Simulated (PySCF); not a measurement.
Several species in one continuum solvent.

All values: CAM-B3LYP/def2-SVPD (PySCF, non-relativistic), each on one gas-phase PBE0-D3(BJ)/def2-SVP geometry that isn't relaxed in the solvent. The solvent is an IEF-PCM continuum (Bondi radii, 1.10 Å for H, scaled by 1.2). The model holds no explicit solvent molecules, cavitation or dispersion. Spin–orbit coupling is left out although an atom past zinc is present.

**Question.** Order them by E(solvent) − E(gas) in chloroform (ε = 4.711), most negative first (kJ/mol).
A. `[BH2:1][O:2][C:3]([CH3:4])([CH3:5])[F:6]` with H–B1–O2–C3 0° and 180°, B1–O2–C3–C4 -65°
B. `[CH3:1][O:2][C:3](=[O:4])[GeH3:5]` with C1–O2–C3–O4 0°
C. `[CH3:1][CH2:2][B:3]([F:4])[O:5][CH3:6]` with C1–C2–B3–F4 -179°, C2–B3–O5–C6 180°
D. `[BH2:1][O:2][C@H:3]([CH3:4])[CH2:5][F:6]` with H–B1–O2–C3 0° and 180°, B1–O2–C3–C4 -115°, O2–C3–C5–F6 -179°

**Answer.** B (-13.0), A (-11.6), D (-10.0), C (-7.9).

```
         SMILES  charge  ΔE (kJ/mol)  polarisation term (kJ/mol)  HOMO shift (eV)  dipole gas (D)  dipole solvent (D)  atoms  lowest singlet, gas (eV)  lowest singlet, solvent (eV)
CO[C](=O)[GeH3]       0        -13.0                       -14.4            -0.08            1.83                2.22     11                      5.27                          5.33
     BOC(C)(C)F       0        -11.6                       -13.1            +0.02            2.47                2.99     14                      6.23                          6.25
   BO[C@H](C)CF       0        -10.0                       -10.8            +0.06            0.37                0.40     14                      6.32                          6.33
       CCB(F)OC       0         -7.9                        -8.4            +0.05            0.93                1.02     14                      8.39                          8.36
```

The polarisation term is half the interaction of the solute with the induced surface charges. Singlets are vertical TDDFT energies (frozen core, non-equilibrium response), the lowest in each medium.

Timing: 8 timed runs behind this (TDDFT CAM-B3LYP/def2-SVPD; inputs of 11 to 14 atoms) needed 22 to 81 s of wall time each (median 60 s), on one thread of Arm Neoverse V1 (where recorded). Some hosts were shared, so the times are rough.
